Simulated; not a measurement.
A set of 12 reactions (ligand exchange), with CCSD(T)/CBS values in kJ/mol:

```csv
reaction,ΔE
`C[Si](F)(Cl)[GeH3]` + `CCO` → `CCO[Si](C)(F)Cl` + GeH₄,-115.2
`C[N](C)[Zn][OH]` + `O[SiH3]` → `[OH][Zn][O][SiH3]` + `CNC`,-56.7
`C[B]([InH2])CF` + `CC=N` → `C/C=[N]\[InH2]` + `CBCF`,-9.2
`[NH2][Nb]([OH])(=[S])[Cl]` + H–F → `[NH2][Nb]([OH])([F])=[S]` + HCl,6.5
`C=CC#[C][GaH2]` + `O[SiH](S)Cl` → `S[SiH](Cl)[O][GaH2]` + `C#CC=C`,-46.1
`[NH2][Nb]([OH])(=[S])[Cl]` + H–F → `[OH][Nb]([F])(=[S])[Cl]` + NH₃,-61.8
`[F][W]([F])([F])([F])([F])[Cl]` + HCl → `[F][W]([F])([F])([F])([Cl])[Cl]` + H–F,26.4
`O[SiH](Cl)C1=CC1` + `C[SiH](O)O` → `C[Si@@H](O)O[Si@H](O)Cl` + `C1=CC1`,-106.8
`C[B]([InH2])CF` + HCl → `CB(Cl)CF` + `[InH3]`,-96.9
`C[SiH2][Zn][F]` + `O[SiH3]` → `[F][Zn][O][SiH3]` + `C[SiH3]`,-17.5
`[CH3][In]([CH3])[SH]` + NH₃ → `[CH3][In]([CH3])[NH2]` + H₂S,86.4
`C[B]([InH2])CF` + H₂S → `CB(S)CF` + `[InH3]`,-86.6
```

Computed with an electronic-structure code on PBE0-D4/def2-TZVP structures; ΔE is electronic, products minus reactants. CCSD(T)/CBS adds triple-zeta CCSD(T) − MP2 to the extrapolated MP2 energy (def2 sets, frozen cores). This one scheme is used for every species. Functionals use def2-TZVPP. B3LYP here is the variant with VWN-RPA as its local correlation; programs differ in this. Elements past krypton have def2 core potentials. For Ga, Ge, In, Nb, W outer-core shells are correlated without core-valence functions, which leaves a few kJ/mol of doubt a bond. Scalar relativity is left out up to krypton. One conformer a species, not always the lowest.

**Question.** Give the mean, mean absolute and largest difference (level minus CCSD(T)/CBS, kJ/mol) for: PBE-D4, r2SCAN-D4, ωB97X-V, ωB97M-V, PBE, PBE0, B3LYP, MP2/def2-TZVPP, SCS-MP2/def2-TZVPP, CCSD(T)/def2-TZVPP, MP2/def2-QZVPP, SCS-MP2/def2-QZVPP, HF/CBS(def2), MP2/CBS(def2). (An estimate is asked.)

**Answer.** Computed: 
```json
{"level": "PBE-D4", "mean": "4.8", "mean absolute": "10.2", "largest": "28.5"}
{"level": "r2SCAN-D4", "mean": "-1.2", "mean absolute": "7.4", "largest": "-18.0"}
{"level": "ωB97X-V", "mean": "-2.9", "mean absolute": "7.3", "largest": "20.0"}
{"level": "ωB97M-V", "mean": "-1.5", "mean absolute": "7.3", "largest": "-14.6"}
{"level": "PBE", "mean": "5.0", "mean absolute": "11.9", "largest": "28.6"}
{"level": "PBE0", "mean": "3.3", "mean absolute": "9.5", "largest": "20.5"}
{"level": "B3LYP", "mean": "-1.5", "mean absolute": "8.0", "largest": "-18.9"}
{"level": "MP2/def2-TZVPP", "mean": "-0.4", "mean absolute": "5.0", "largest": "12.8"}
{"level": "SCS-MP2/def2-TZVPP", "mean": "-2.9", "mean absolute": "4.0", "largest": "-13.2"}
{"level": "CCSD(T)/def2-TZVPP", "mean": "-0.8", "mean absolute": "2.7", "largest": "6.8"}
{"level": "MP2/def2-QZVPP", "mean": "-0.3", "mean absolute": "5.0", "largest": "14.9"}
{"level": "SCS-MP2/def2-QZVPP", "mean": "-2.9", "mean absolute": "3.8", "largest": "-12.3"}
{"level": "HF/CBS(def2)", "mean": "-11.5", "mean absolute": "17.4", "largest": "28.8"}
{"level": "MP2/CBS(def2)", "mean": "0.4", "mean absolute": "5.1", "largest": "16.7"}
```

The largest T1 diagnostic in the set is 0.023, for `[NH2][Nb]([OH])([F])=[S]` (customary mark 0.02).

CCSD(T)/CBS is a level of theory with its own doubt, and the functionals carry their triple-zeta basis error, so these figures describe this set and don't rank the functionals.

Wall times of runs on species here (2 to 15 atoms): PBE-D4/def2-TZVPP single point (37 runs), 0.2 to 12 s each on 2 to 8 threads, plus one NVIDIA H100 GPU for 2 of the runs; r2SCAN-D4/def2-TZVPP single point (37 runs), 0.45 to 11 s each on 2 to 8 threads, plus one NVIDIA H100 GPU for 2 of the runs; B97M-V/def2-TZVPP single point (34 runs), 0.45 to 13 s each on 2 to 8 threads; CCSD(T)/def2-QZVPP single point (6 runs), 0.75 to 33 s each on 2 threads; PBE0-D4/def2-TZVP relaxation (37 runs), 0.6 s to 3 min each on 2 to 8 threads, plus one NVIDIA H100 GPU for 2 of the runs; PBE0-D4/def2-TZVP vibrational analysis (34 runs), 1.2 s to 4.4 min each on 2 to 8 threads. They ran on various AMD EPYC, Arm Neoverse and Intel Xeon processors (where recorded). Some hosts and some GPUs were shared with other jobs. The program was a development build.
